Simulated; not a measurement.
## Nudged elastic band run: C$_{2}$H$_{4}$GaNS

Input file:

```yaml
crystal:
  periodic: [false, false, false]
  atoms:
    - { symbol: S, position_ang: [0.793725, 2.136674, -2.14674] }
    - { symbol: Ga, position_ang: [1.760154, 2.006718, -0.050895] }
    - { symbol: C, position_ang: [-0.039339, -1.185018, 0.087155] }
    - { symbol: C, position_ang: [-0.687236, -0.887284, 1.349742] }
    - { symbol: "N", position_ang: [-1.121887, -1.94185, 0.840086] }
    - { symbol: H, position_ang: [-0.395021, 2.424549, -1.564407] }
    - { symbol: H, position_ang: [-0.336173, -0.675522, -0.838235] }
    - { symbol: H, position_ang: [0.955523, -1.649307, 0.063843] }
    - { symbol: H, position_ang: [-0.841246, -0.27526, 2.242252] }
basis:
  gaussian: { orbitals: def2-SVP }
hamiltonian:
  xc: pbe0
neb:
  order_check: false
  images: 9
  f_tol: 0.05
  max_iterations: 42
  final_atoms:
    - { symbol: S, position_ang: [-0.06035858, 1.7992037, -1.84559304] }
    - { symbol: Ga, position_ang: [1.96126903, 1.26039475, 0.11597731] }
    - { symbol: C, position_ang: [-0.3489382, -1.17250452, 1.39247537] }
    - { symbol: C, position_ang: [0.41056173, -0.09718766, 0.70652728] }
    - { symbol: "N", position_ang: [-0.66339404, -0.45507669, 0.13595241] }
    - { symbol: H, position_ang: [-0.7388321, 0.72520214, -1.29570716] }
    - { symbol: H, position_ang: [0.5256232, 1.05799238, -2.81049645] }
    - { symbol: H, position_ang: [-0.96303718, -0.94295938, 2.27326456] }
    - { symbol: H, position_ang: [-0.03439385, -2.22136473, 1.31040073] }
  initial_path:
    images:
      - { positions_ang: [[0.793725, 2.136674, -2.14674], [1.760154, 2.006718, -0.050895], [-0.039339, -1.185018, 0.087155], [-0.687236, -0.887284, 1.349742], [-1.121887, -1.94185, 0.840086], [-0.395021, 2.424549, -1.564407], [-0.336173, -0.675522, -0.838235], [0.955523, -1.649307, 0.063843], [-0.841246, -0.27526, 2.242252]] }
      - { positions_ang: [[0.65071733, 2.03106689, -2.04658787], [1.71521793, 1.77946603, 0.03089648], [-0.05095767, -1.14697566, 0.13381049], [-0.70871652, -0.81809778, 1.34807897], [-1.17122848, -1.82368314, 0.72755752], [-0.55652667, 2.29511184, -1.45086429], [-0.03367255, -0.50820159, -0.9097376], [0.87918913, -1.68529348, 0.19381411], [-0.6355225, -0.16969311, 1.95583321]] }
      - { positions_ang: [[0.50770965, 1.92545978, -1.94643575], [1.67028185, 1.55221405, 0.11268795], [-0.06257635, -1.10893332, 0.18046597], [-0.73019703, -0.74891156, 1.34641594], [-1.22056996, -1.70551628, 0.61502904], [-0.71803234, 2.16567469, -1.33732158], [0.2688279, -0.34088119, -0.9812402], [0.80285527, -1.72127995, 0.32378521], [-0.429799, -0.06412622, 1.66941442]] }
      - { positions_ang: [[0.36470198, 1.81985267, -1.84628362], [1.62534578, 1.32496208, 0.19447943], [-0.07419502, -1.07089098, 0.22712146], [-0.75167755, -0.67972534, 1.34475291], [-1.26991144, -1.58734942, 0.50250056], [-0.87953801, 2.03623753, -1.22377887], [0.57132835, -0.17356078, -1.05274281], [0.7265214, -1.75726643, 0.45375632], [-0.2240755, 0.04144067, 1.38299563]] }
      - { positions_ang: [[0.2216943, 1.71424556, -1.7461315], [1.58040971, 1.09771011, 0.27627091], [-0.08581369, -1.03284864, 0.27377694], [-0.77315807, -0.61053911, 1.34308987], [-1.31925292, -1.46918256, 0.38997208], [-1.04104368, 1.90680037, -1.11023617], [0.8738288, -0.00624038, -1.12424541], [0.65018754, -1.79325291, 0.58372743], [-0.01835199, 0.14700757, 1.09657684]] }
      - { positions_ang: [[0.07868663, 1.60863845, -1.64597937], [1.53547363, 0.87045813, 0.35806238], [-0.09743236, -0.9948063, 0.32043243], [-0.79463859, -0.54135289, 1.34142684], [-1.3685944, -1.3510157, 0.2774436], [-1.20254934, 1.77736322, -0.99669346], [1.17632925, 0.16108003, -1.19574801], [0.57385367, -1.82923938, 0.71369854], [0.18737151, 0.25257446, 0.81015805]] }
      - { positions_ang: [[0.05087759, 1.6467515, -1.6859021], [1.62063271, 0.94844545, 0.30964537], [-0.14773353, -1.03034594, 0.53484101], [-0.55359852, -0.45251985, 1.21444693], [-1.22755433, -1.1718279, 0.24914536], [-1.1098059, 1.566931, -1.0564962], [1.04618804, 0.3404625, -1.5186977], [0.2664755, -1.65198338, 1.02561174], [0.14301844, -0.24221338, 0.91020659]] }
      - { positions_ang: [[0.02306854, 1.68486455, -1.72582484], [1.70579179, 1.02643278, 0.26122835], [-0.1980347, -1.06588559, 0.7492496], [-0.31255846, -0.3636868, 1.08746702], [-1.08651426, -0.9926401, 0.22084712], [-1.01706245, 1.35649878, -1.11629894], [0.91604683, 0.51984497, -1.84164739], [-0.04090267, -1.47472738, 1.33752494], [0.09866536, -0.73700122, 1.01025512]] }
      - { positions_ang: [[-0.0047405, 1.7229776, -1.76574757], [1.79095087, 1.1044201, 0.21281134], [-0.24833587, -1.10142523, 0.96365819], [-0.0715184, -0.27485375, 0.96048711], [-0.94547419, -0.81345229, 0.19254888], [-0.924319, 1.14606657, -1.17610168], [0.78590562, 0.69922744, -2.16459707], [-0.34828084, -1.29747138, 1.64943815], [0.05431229, -1.23178905, 1.11030366]] }
      - { positions_ang: [[-0.03254954, 1.76109065, -1.80567031], [1.87610995, 1.18240742, 0.16439432], [-0.29863703, -1.13696487, 1.17806678], [0.16952167, -0.1860207, 0.8335072], [-0.80443411, -0.63426449, 0.16425064], [-0.83157555, 0.93563435, -1.23590442], [0.65576441, 0.87860991, -2.48754676], [-0.65565901, -1.12021538, 1.96135135], [0.00995922, -1.72657689, 1.21035219]] }
      - { positions_ang: [[-0.06035858, 1.7992037, -1.84559304], [1.96126903, 1.26039475, 0.11597731], [-0.3489382, -1.17250452, 1.39247537], [0.41056173, -0.09718766, 0.70652728], [-0.66339404, -0.45507669, 0.13595241], [-0.7388321, 0.72520214, -1.29570716], [0.5256232, 1.05799238, -2.81049645], [-0.96303718, -0.94295938, 2.27326456], [-0.03439385, -2.22136473, 1.31040073]] }
```

Run as:

```bash
$ dft run input.yaml --threads 2 --pin off --max-ram 3072MiB --backend cpu --events-out ev --progress --plain --runs-dir out
```

Output, in part (warnings, iteration lines):

```
NEB end point (image 0): max|allowed force component| = 9.919e-3 eV/Å (the criterion of neb.relax_end_points is 1.000e-2)
NEB end point (image 10): max|allowed force component| = 1.739e-2 eV/Å (the criterion of neb.relax_end_points is 1.000e-2)
NEB iter   1: max|band force component| = 3.464e2 eV/Å  barrier→ = 102.6929 eV  barrier← = 102.0980 eV  Δτ_max = 0.2000 Å  (394 SCF iters)
NEB iter   2: max|band force component| = 1.717e2 eV/Å  barrier→ = 63.3031 eV  barrier← = 62.7082 eV  Δτ_max = 0.2000 Å  (370 SCF iters)
NEB iter   3: max|band force component| = 9.826e1 eV/Å  barrier→ = 32.4570 eV  barrier← = 31.8620 eV  Δτ_max = 0.2000 Å  (339 SCF iters)
NEB iter   4: max|band force component| = 5.297e1 eV/Å  barrier→ = 18.0109 eV  barrier← = 17.4160 eV  Δτ_max = 0.2000 Å  (321 SCF iters)
NEB iter   5: max|band force component| = 2.800e1 eV/Å  barrier→ = 9.7384 eV  barrier← = 9.1435 eV  Δτ_max = 0.2000 Å  (319 SCF iters)
NEB iter   6: max|band force component| = 1.392e1 eV/Å  barrier→ = 6.2925 eV  barrier← = 5.6976 eV  Δτ_max = 0.2000 Å  (320 SCF iters)
NEB iter   7: max|band force component| = 7.519e0 eV/Å  barrier→ = 4.8061 eV  barrier← = 4.2112 eV  Δτ_max = 0.2000 Å  (308 SCF iters)
NEB iter   8: max|band force component| = 1.653e1 eV/Å  barrier→ = 4.0796 eV  barrier← = 3.4847 eV  Δτ_max = 0.1023 Å  (298 SCF iters)
NEB iter   9: max|band force component| = 3.921e0 eV/Å  barrier→ = 3.7296 eV  barrier← = 3.1347 eV  Δτ_max = 0.2000 Å  (285 SCF iters)
NEB iter  10: max|band force component| = 5.161e0 eV/Å  barrier→ = 3.4209 eV  barrier← = 2.8260 eV  Δτ_max = 0.1016 Å  (311 SCF iters)
NEB iter  11: max|band force component| = 2.363e0 eV/Å  barrier→ = 3.0356 eV  barrier← = 2.4407 eV  Δτ_max = 0.1030 Å  (282 SCF iters)
NEB iter  12: max|band force component| = 2.479e0 eV/Å  barrier→ = 2.6954 eV  barrier← = 2.1005 eV  Δτ_max = 0.1011 Å  (273 SCF iters)
NEB iter  13: max|band force component| = 2.479e0 eV/Å  barrier→ = 2.5442 eV  barrier← = 1.9492 eV  Δτ_max = 0.1009 Å  (281 SCF iters)
NEB iter  14: max|band force component| = 2.479e0 eV/Å  barrier→ = 2.4309 eV  barrier← = 1.8360 eV  Δτ_max = 0.1001 Å  (284 SCF iters)
NEB iter  15: max|band force component| = 2.330e0 eV/Å  barrier→ = 2.2926 eV  barrier← = 1.6977 eV  Δτ_max = 0.1010 Å  (282 SCF iters)
NEB iter  16: max|band force component| = 2.233e0 eV/Å  barrier→ = 2.1548 eV  barrier← = 1.5599 eV  Δτ_max = 0.0997 Å  (277 SCF iters)
NEB iter  17: max|band force component| = 1.741e0 eV/Å  barrier→ = 2.0072 eV  barrier← = 1.4123 eV  Δτ_max = 0.1003 Å  (276 SCF iters)
NEB iter  18: max|band force component| = 1.644e0 eV/Å  barrier→ = 1.8620 eV  barrier← = 1.2670 eV  Δτ_max = 0.2000 Å  (278 SCF iters)
NEB iter  19: max|band force component| = 1.291e0 eV/Å  barrier→ = 1.7313 eV  barrier← = 1.1364 eV  Δτ_max = 0.2000 Å  (290 SCF iters)
NEB iter  20: max|band force component| = 1.460e0 eV/Å  barrier→ = 2.5108 eV  barrier← = 1.9159 eV  Δτ_max = 0.1028 Å  (287 SCF iters)
NEB iter  21: max|band force component| = 1.760e0 eV/Å  barrier→ = 2.8118 eV  barrier← = 2.2169 eV  Δτ_max = 0.1012 Å  (276 SCF iters)
NEB iter  22: max|band force component| = 1.675e0 eV/Å  barrier→ = 2.6116 eV  barrier← = 2.0167 eV  Δτ_max = 0.1008 Å  (278 SCF iters)
NEB iter  23: max|band force component| = 1.709e0 eV/Å  barrier→ = 2.3684 eV  barrier← = 1.7734 eV  Δτ_max = 0.1006 Å  (272 SCF iters)
NEB iter  24: max|band force component| = 1.751e0 eV/Å  barrier→ = 2.2503 eV  barrier← = 1.6554 eV  Δτ_max = 0.0501 Å  (276 SCF iters)
NEB iter  25: max|band force component| = 1.757e0 eV/Å  barrier→ = 2.1231 eV  barrier← = 1.5282 eV  Δτ_max = 0.0500 Å  (278 SCF iters)
NEB iter  26: max|band force component| = 1.754e0 eV/Å  barrier→ = 1.9642 eV  barrier← = 1.3692 eV  Δτ_max = 0.1015 Å  (272 SCF iters)
NEB iter  27: max|band force component| = 1.755e0 eV/Å  barrier→ = 1.6651 eV  barrier← = 1.0702 eV  Δτ_max = 0.1000 Å  (276 SCF iters)
NEB iter  28: max|band force component| = 1.662e0 eV/Å  barrier→ = 1.6479 eV  barrier← = 1.0530 eV  Δτ_max = 0.2000 Å  (280 SCF iters)
NEB iter  29: max|band force component| = 4.279e0 eV/Å  barrier→ = 1.6131 eV  barrier← = 1.0181 eV  Δτ_max = 0.1016 Å  (278 SCF iters)
NEB iter  30: max|band force component| = 1.834e0 eV/Å  barrier→ = 1.6138 eV  barrier← = 1.0189 eV  Δτ_max = 0.2000 Å  (276 SCF iters)
NEB iter  31: max|band force component| = 1.751e0 eV/Å  barrier→ = 1.6310 eV  barrier← = 1.0361 eV  Δτ_max = 0.2000 Å  (275 SCF iters)
NEB iter  32: max|band force component| = 1.487e0 eV/Å  barrier→ = 1.6320 eV  barrier← = 1.0371 eV  Δτ_max = 0.2000 Å  (278 SCF iters)
NEB iter  33: max|band force component| = 1.364e0 eV/Å  barrier→ = 1.7419 eV  barrier← = 1.1469 eV  Δτ_max = 0.2000 Å  (279 SCF iters)
NEB iter  34: max|band force component| = 9.881e-1 eV/Å  barrier→ = 1.8766 eV  barrier← = 1.2817 eV  Δτ_max = 0.2000 Å  (276 SCF iters)
NEB iter  35: max|band force component| = 9.913e-1 eV/Å  barrier→ = 1.9276 eV  barrier← = 1.3327 eV  Δτ_max = 0.2000 Å  (276 SCF iters)
NEB iter  36: max|band force component| = 6.173e-1 eV/Å  barrier→ = 1.8811 eV  barrier← = 1.2861 eV  Δτ_max = 0.2000 Å  (274 SCF iters)
NEB iter  37: max|band force component| = 1.014e0 eV/Å  barrier→ = 1.5502 eV  barrier← = 0.9553 eV  Δτ_max = 0.1011 Å  (278 SCF iters)
NEB iter  38: max|band force component| = 5.622e-1 eV/Å  barrier→ = 1.4459 eV  barrier← = 0.8510 eV  Δτ_max = 0.2000 Å  (276 SCF iters)
NEB iter  39: max|band force component| = 9.307e-1 eV/Å  barrier→ = 1.4050 eV  barrier← = 0.8100 eV  Δτ_max = 0.2000 Å  (273 SCF iters)
NEB iter  40: max|band force component| = 1.039e0 eV/Å  barrier→ = 1.4513 eV  barrier← = 0.8563 eV  Δτ_max = 0.2000 Å  (275 SCF iters)
NEB iter  41: max|band force component| = 9.277e-1 eV/Å  barrier→ = 1.5131 eV  barrier← = 0.9182 eV  Δτ_max = 0.2000 Å  (276 SCF iters)
NEB iter  42: max|band force component| = 6.264e-1 eV/Å  barrier→ = 1.5714 eV  barrier← = 0.9764 eV  Δτ_max = 0.1982 Å  (276 SCF iters)
Error: NEB band did not converge after 42 iterations: max|band force component| = 6.26e-1 eV/Å (threshold 5.0e-2); raise `neb.max_iterations` in a new run, which can start from the last band evaluated (`neb.initial_path`, with `crystal.atoms` and `neb.final_atoms` set to its first and last images), …
```

The run ended unconverged. The band didn't meet its force threshold, so its energies are provisional: the largest band force was still 0.63 eV/Å, and over the last iterations the top moved between 1.45 and 1.57 eV. Neighbouring images lie up to 2.7 Å apart, so the band is torn or far too coarse. Inner images lie below an end point, which means an intermediate or an end that isn't the lowest structure nearby. The orbitals stay closed-shell, which can raise the energy where a bond breaks towards radicals; this wasn't checked here.

Final band (atoms are numbered from 1 in the order of the input):

| image | path coordinate (Å) | energy (eV) | C3–H7 (Å) | C4–H9 (Å) | S1–H7 (Å) |
| --- | --- | --- | --- | --- | --- |
| 0 | 0.00 | 0.00 | 1.10 | 1.09 | 3.30 |
| 1 | 2.26 | -0.03 | 1.10 | 1.09 | 3.07 |
| 2 | 4.53 | -0.68 | 1.10 | 2.71 | 3.11 |
| 3 | 6.80 | -0.63 | 1.12 | 3.18 | 2.49 |
| 4 | 9.07 | 1.27 | 3.14 | 2.85 | 1.34 |
| 5 | 11.34 | 1.26 | 3.54 | 2.26 | 1.35 |
| 6 | 13.69 | 1.02 | 4.71 | 2.29 | 1.36 |
| 7 | 16.04 | 1.57 | 4.73 | 1.08 | 1.36 |
| 8 | 18.63 | 1.14 | 5.05 | 2.42 | 1.36 |
| 9 | 21.32 | 1.02 | 5.05 | 2.29 | 1.35 |
| 10 | 24.02 | 0.59 | 4.84 | 2.25 | 1.35 |

Run time: 15 min on 2 threads of Intel(R) Xeon(R) Platinum 8488C (Sapphire Rapids), on a shared host, peak memory 0.31 GiB.
